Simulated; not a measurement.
The manganese ion Mn5+, 20 electrons, occupied as [Ar] 3d2. All-electron calculation, non-relativistic Kohn-Sham, revTPSS, spin-polarised, spherical densities, point nucleus; open shells are filled with parallel spins first; meta-GGA in the generalised Kohn-Sham scheme. Program: a radial shooting solver on a logarithmic mesh with Libxc functionals.

Normalised radial functions P(r) = r R(r), r in bohr:

```
   r/bohr * 2p up, o 2p down, + 4s up (the largest magnitude, 1.95, reaches the edge; | marks zero, & curves that meet)
 0.008237                             &+
  0.01064                             |&
  0.01374                             |&+
  0.01775                             | &
  0.02293                             | +&
  0.02963                             | + &
  0.03827                             | +   &
  0.04943                             | +      &
  0.06386                             |+          &
  0.08249                             +                &
   0.1066                           + |                    &
   0.1365                          +  |                        &
   0.1764                         +   |                          &
   0.2278                         +   |                         &
   0.2943                           + |                     &
   0.3802                             | +             &
   0.4911                             |    +   &
   0.6344                             |   & +
   0.8195                             |&  +
    1.059                           + &
    1.367                     +       &
    1.766                  +          &
    2.282                   +         &
    2.947                       +     &
    3.807                           + &
    4.918                            +&
    6.353                             &
```

2p up: eigenvalue -715.41 eV, 0 radial nodes, <r> = 0.248 bohr, 90 % of the charge inside 0.407 bohr. 2p down: eigenvalue -714.45 eV, 0 radial nodes, <r> = 0.248 bohr, 90 % of the charge inside 0.406 bohr. 4s up (empty): eigenvalue -54.828 eV, 3 radial nodes at r = 0.0804, 0.334, 0.986 bohr, <r> = 2.02 bohr, 90 % of the charge inside 2.88 bohr.

Cost: the run behind this needed 0.12 s on one thread of Arm Neoverse V2. The host was shared with other jobs.
